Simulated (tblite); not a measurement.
Parent: `[CH3:1][CH2:2][CH2:3][CH2:4][SiH2:5][OH:6]` with C1–C2–C3–C4 180°, C2–C3–C4–Si5 178°, C3–C4–Si5–O6 61°, C4–Si5–O6–H -52°, C4H12OSi.

Computed geometry: GFN2-xTB, gas phase. One conformer each, not checked by frequencies here.

```csv
coordinate of the parent,value
C1–C2,1.524 Å
C2–C3,1.528 Å
C3–C4,1.528 Å
C4–Si5,1.905 Å
Si5–O6,1.627 Å
C1–C2–C3,112.2°
C2–C3–C4,112.1°
C3–C4–Si5,113.9°
C4–Si5–O6,111.9°
```

How does the shared frame change in `[CH3:1][CH2:2][CH2:3][SiH2:4][SiH2:5][OH:6]` with C1–C2–C3–Si4 60°, C2–C3–Si4–Si5 -89°, C3–Si4–Si5–O6 -170°, Si4–Si5–O6–H -59°, C3H12OSi2? Atoms pair as C2 = C1, C3 = C2, C4 = C3, Si5 = Si4 (parent first).

| parent | relative | value in the relative | change |
| --- | --- | --- | --- |
| C2–C3 | C1–C2 | 1.522 Å | -0.006 |
| C3–C4 | C2–C3 | 1.526 Å | -0.002 |
| C4–Si5 | C3–Si4 | 1.908 Å | +0.003 |
| C2–C3–C4 | C1–C2–C3 | 112.8° | +0.7 |
| C3–C4–Si5 | C2–C3–Si4 | 114.6° | +0.7 |

Of the parent's bonds, C2–C3 changes most (-0.006 Å). Bonds of the relative outside the shared frame: Si4–Si5 2.310, Si5–O6 1.632 Å. Point group C1 → C1.

How does the shared frame change in `[CH3:1][CH2:2][C@@H:3]([OH:4])[CH2:5][SiH2:6][OH:7]` with C1–C2–C3–O4 66°, C2–C3–O4–H -54°, C2–C3–C5–Si6 180°, C3–C5–Si6–O7 55°, C5–Si6–O7–H -21°, C4H12O2Si? Atoms pair as C1 = C1, C2 = C2, C3 = C3, C4 = C5, Si5 = Si6, O6 = O7 (parent first).

```tsv
parent	relative	value in the relative	change
C1–C2	C1–C2	1.526 Å	+0.002
C2–C3	C2–C3	1.535 Å	+0.007
C3–C4	C3–C5	1.525 Å	-0.003
C4–Si5	C5–Si6	1.909 Å	+0.004
Si5–O6	Si6–O7	1.620 Å	-0.007
C1–C2–C3	C1–C2–C3	113.2°	+1.0
C2–C3–C4	C2–C3–C5	111.6°	-0.5
C3–C4–Si5	C3–C5–Si6	112.7°	-1.2
C4–Si5–O6	C5–Si6–O7	110.4°	-1.5
```

Of the parent's bonds, C2–C3 and Si5–O6 change most and about equally (-0.007 to +0.007 Å). Bonds of the relative outside the shared frame: C3–O4 1.423 Å. Point group C1 → C1.

How does the shared frame change in `[CH3:1][CH2:2][C@@H:3]([NH2:4])[CH2:5][SiH2:6][OH:7]` with C1–C2–C3–N4 62°, C2–C3–N4–H 64° and -177°, C2–C3–C5–Si6 67°, C3–C5–Si6–O7 -90°, C5–Si6–O7–H -179°, C4H13NOSi? Atoms pair as C1 = C1, C2 = C2, C3 = C3, C4 = C5, Si5 = Si6, O6 = O7 (parent first).

```
   parent   relative  value in the relative  change
    C1–C2      C1–C2                1.523 Å  -0.001
    C2–C3      C2–C3                1.529 Å  +0.001
    C3–C4      C3–C5                1.538 Å  +0.010
   C4–Si5     C5–Si6                1.895 Å  -0.010
   Si5–O6     Si6–O7                1.628 Å  +0.001
 C1–C2–C3   C1–C2–C3                 111.8°    -0.4
 C2–C3–C4   C2–C3–C5                 111.4°    -0.7
C3–C4–Si5  C3–C5–Si6                 115.4°    +1.5
C4–Si5–O6  C5–Si6–O7                 105.0°    -6.9
```

Of the parent's bonds, C3–C4 and C4–Si5 change most and about equally (-0.010 to +0.010 Å). Bonds of the relative outside the shared frame: C3–N4 1.457 Å. Point group C1 → C1.

How does the shared frame change in `[CH3:1][CH2:2][C@@H:3]([SH:4])[CH2:5][SiH2:6][OH:7]` with C1–C2–C3–S4 62°, C2–C3–S4–H 66°, C2–C3–C5–Si6 174°, C3–C5–Si6–O7 66°, C5–Si6–O7–H -42°, C4H12OSSi? Atoms pair as C1 = C1, C2 = C2, C3 = C3, C4 = C5, Si5 = Si6, O6 = O7 (parent first).

```csv
parent,relative,value in the relative,change
C1–C2,C1–C2,1.523 Å,-0.001
C2–C3,C2–C3,1.527 Å,-0.001
C3–C4,C3–C5,1.522 Å,-0.006
C4–Si5,C5–Si6,1.914 Å,+0.009
Si5–O6,Si6–O7,1.619 Å,-0.008
C1–C2–C3,C1–C2–C3,113.0°,+0.8
C2–C3–C4,C2–C3–C5,112.8°,+0.7
C3–C4–Si5,C3–C5–Si6,115.0°,+1.1
C4–Si5–O6,C5–Si6–O7,112.1°,+0.2
```

Of the parent's bonds, C4–Si5 and Si5–O6 change most and about equally (-0.008 to +0.009 Å). Bonds of the relative outside the shared frame: C3–S4 1.840 Å. Point group C1 → C1.

How does the shared frame change in `[CH3:1][CH2:2][CH2:3][C@@H:4]([F:5])[SiH2:6][OH:7]` with C1–C2–C3–C4 180°, C2–C3–C4–F5 64°, C3–C4–Si6–O7 -65°, C4–Si6–O7–H -45°, C4H11FOSi? Atoms pair as C1 = C1, C2 = C2, C3 = C3, C4 = C4, Si5 = Si6, O6 = O7 (parent first).

| parent | relative | value in the relative | change |
| --- | --- | --- | --- |
| C1–C2 | C1–C2 | 1.523 Å | -0.001 |
| C2–C3 | C2–C3 | 1.528 Å | 0.000 |
| C3–C4 | C3–C4 | 1.522 Å | -0.006 |
| C4–Si5 | C4–Si6 | 1.926 Å | +0.021 |
| Si5–O6 | Si6–O7 | 1.619 Å | -0.008 |
| C1–C2–C3 | C1–C2–C3 | 111.8° | -0.4 |
| C2–C3–C4 | C2–C3–C4 | 112.7° | +0.6 |
| C3–C4–Si5 | C3–C4–Si6 | 114.4° | +0.5 |
| C4–Si5–O6 | C4–Si6–O7 | 109.0° | -2.9 |

Of the parent's bonds, C4–Si5 changes most (+0.021 Å). Bonds of the relative outside the shared frame: C4–F5 1.403 Å. Point group C1 → C1.

Run times: 6 timed runs behind this (GFN2-xTB geometry optimisation; inputs of 18 to 20 atoms) needed 0.54 to 1.5 s of wall time each (median 0.88 s), on one thread of Arm Neoverse N1. The hosts were shared with other jobs.
